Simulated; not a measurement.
Reactions of BH$_{8}$NSSi$_{2}$ (`NB(S)[SiH2][SiH3]`).

Gas-phase electronic energies from the program, PBE0-D4/def2-TZVP geometries. CCSD(T)/CBS adds triple-zeta CCSD(T) − MP2 to the extrapolated MP2 energy (def2 sets, frozen cores). This one scheme is used for every species. DFT in def2-TZVPP. For Ge, V outer-core shells are correlated without core-valence functions, which leaves a few kJ/mol of doubt a bond. Scalar relativity is left out up to krypton. One conformer a species, not always the lowest.

| reaction | ωB97X-V (kJ/mol) | MP2/CBS(def2) (kJ/mol) | PBE0-D4 (kJ/mol) | CCSD/CBS(def2) (kJ/mol) | CCSD(T)/CBS(def2) (kJ/mol) |
| --- | --- | --- | --- | --- | --- |
| `NB(S)[SiH2][SiH3]` + pyridine → `[SiH3][SiH2]BS` + `Nc1cccnc1` | 148 | 154 | 144 | 155 | 153 |
| `NB(S)[SiH2][SiH3]` + `BN[SiH2]Cl` → `BN([SiH2][SiH3])[SiH2]Cl` + `NBS` | -48 | -56 | -38 | -51 | -50 |
| `NB(S)[SiH2][SiH3]` + `BS[SiH2]C` → `BS[SiH2][SiH2][SiH3]` + `CB(N)S` | -19 | -17 | -22 | -19 | -19 |
| `NB(S)[SiH2][SiH3]` + `[NH]=[V]([OH])([OH])[F]` → `FB(S)[SiH2][SiH3]` + `[NH]=[V]([NH2])([OH])[OH]` | 70 | 59 | 70 | 59 | 58 |
| `NB(S)[SiH2][SiH3]` + `[F][GeH2][SiH2][SiH3]` → `[SiH3][SiH2][GeH2][SiH2][SiH3]` + `NB(F)S` | -111 | -119 | -119 | -118 | -117 |
| `NB(S)[SiH2][SiH3]` + `N[SiH2]F` → `F[SiH2]N[SiH2][SiH3]` + `NBS` | -57 | -61 | -47 | -61 | -58 |
| `NB(S)[SiH2][SiH3]` + ethylmethylamine → `NB[SiH2][SiH3]` + `CCNCS` | 108 | 115 | 114 | 110 | 111 |
| `NB(S)[SiH2][SiH3]` + HCl → `[SiH3][SiH2]Cl` + `NBS` | -103 | -107 | -94 | -105 | -101 |

Largest T1 diagnostic: 0.030, for `[NH]=[V]([NH2])([OH])[OH]`, so its coupled-cluster energy is less sure.

Wall-clock times of runs on species here (2 to 17 atoms): PBE0-D4/def2-TZVPP single point (23 runs), 0.2 to 7 s each on 2 to 4 threads, plus one NVIDIA H100 GPU for 3 of the runs; PBE0-D4/def2-TZVP vibrational analysis (14 runs), 1.5 s to 7.5 min each on 2 to 4 threads, plus one NVIDIA H100 GPU for one of the runs. They ran on various AMD EPYC, Arm Neoverse and Intel Xeon processors (where recorded). Some hosts and some GPUs were shared, and the program was a development build.
